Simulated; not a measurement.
Species: PbCl2 (charge 0, singlet). SMILES: [Pb]([Cl])[Cl]
Structure (B3LYP-D3(BJ)/def2-TZVP minimum search):
```xyz
3

Pb     0.0029     0.0033     0.4695
Cl     1.2364     1.4242    -1.1502
Cl    -1.2503    -1.4401    -1.1147
```
Charge 0, spin multiplicity 1.

Wanted: vertical triplet-singlet gap, E(triplet) - E(singlet), in eV. Terms: open shells spin-unrestricted; each state is the SCF solution reached for its charge and spin; spin-orbit terms left out; dispersion terms only where a functional's name holds one; 6-31G* and kin with 6d, 5d where marked; def2 sets with scalar-relativistic core potentials past Kr; LANL2DZ with its own core potentials from Na on. First-principles rows: single points at B3LYP-D3(BJ) geometries. Levels can end on unlike triplets.

```tsv
species	coefficient	E at B3LYP/6-31G* with LANL2DZ past Ar, Eh	E at B3LYP/def2-TZVPD, Eh
charge 0, triplet	+1	-923.85190	-1113.39679
charge 0, singlet	-1	-923.97228	-1113.52121
```

 1 Eh = 27.2114 eV.

**Question.** Compute it at each level from the table.

**Answer.** 
- B3LYP/6-31G* with LANL2DZ past Ar: the sum of coefficient times E is 0.12038 Eh, or 3.276 eV. Result: 3.28 eV.
- B3LYP/def2-TZVPD: the sum of coefficient times E is 0.12442 Eh, or 3.386 eV. Result: 3.39 eV.
